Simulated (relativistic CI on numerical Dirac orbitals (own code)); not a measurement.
Radial Dirac CI calculation of Ds²⁺.

Command:

```sh
python run_levels.py task.json out
```

Input:

```
atom Ds  Z=110  charge=2  electrons=108
nucleus A=282  rms_radius_fm=6.0522
hamiltonian dirac-coulomb  breit=off  qed=on  c_scale=1
orbitals kli  potential=per-configuration
slater_scale 1
correlation none
mixing on
grid step=0.0125 r_max=107.9
scf mixing=0.2 start=green max_iterations=150 tolerance=1e-10 node_fill=0.05
configurations
  [Rn] 5f14 6d6 7s2
end
```

Output:

```
SCF 1: [Rn] 5f14 6d6 7s2
 iter      energy (Ha)   residual   last orbital (Ha)
    1    -44968.699671   3.28e+00     -1.94330
    2    -45006.148368   2.39e+00     -1.55152
    3    -45032.854717   6.69e-01     -1.05647
    4    -45033.471606   6.54e-01     -1.09123
    5    -45034.497665   3.53e-01     -1.09850
    6    -45035.177022   3.37e-02     -1.17579
    7    -45035.186318   5.23e-03     -1.17834
    8    -45035.183237   1.26e-02     -1.17785
    9    -45035.186535   8.46e-04     -1.18209
   10    -45035.186395   3.27e-04     -1.18171
   11    -45035.186444   6.17e-05     -1.18180
   12    -45035.186457   1.40e-05     -1.18183
   13    -45035.186453   3.85e-07     -1.18183
   14    -45035.186453   1.06e-07     -1.18183
   15    -45035.186453   1.68e-08     -1.18183
   16    -45035.186453   1.12e-08     -1.18183
   17    -45035.186453   3.31e-09     -1.18183
   18    -45035.186453   2.61e-09     -1.18183
   19    -45035.186453   2.74e-11     -1.18183
orbital energies (Ha): 5f5/2 -3.2187  5f7/2 -3.0247  6s -5.3838  6p1/2 -4.0825  6p3/2 -2.7251  7s -1.1818  6d3/2 -1.2661  6d5/2 -1.1584
configuration averages (Ha): Dirac-Coulomb, Breit, QED
  6d6                         -45035.186453    0.000000   53.211072
levels: no., configuration, term, J, E (cm-1), weight
   1 6d6                    5D   4                0.0  0.61
   2 6d6                    3P   2             6246.7  0.41
   3 6d6                    5D   3            13270.4  0.83
   4 6d6                    5D   0            14247.1  0.50
   5 6d6                    5D   1            16705.6  0.69
   6 6d6                    5D   4            18947.5  0.26
   7 6d6                    3G   5            25000.4  0.54
   8 6d6                    3H   6            25269.5  0.76
   9 6d6                    3F   2            29384.5  0.48
  10 6d6                    3F   3            29910.3  0.37
  11 6d6                    5D   2            33129.2  0.40
  12 6d6                    3G   4            38356.5  0.39
  13 6d6                    3D   1            39001.6  0.63
  14 6d6                    1S   0            39075.3  0.47
lowest total energy -44982.170528 Ha
end: converged
```

Against the reference input this run has: SCF tolerance 1e-10, Breit term off, SCF mixing 0.2. The reference run ends at -44908.038263 Ha with Breit and QED terms.

With so few configurations and no correlation, terms lie too far apart (by 10 to 50 % or more near neutrality), their order can be wrong, and levels of other configurations are missing. Terms and fine structure of an open d or f shell near neutrality can be off by tens of per cent either way.
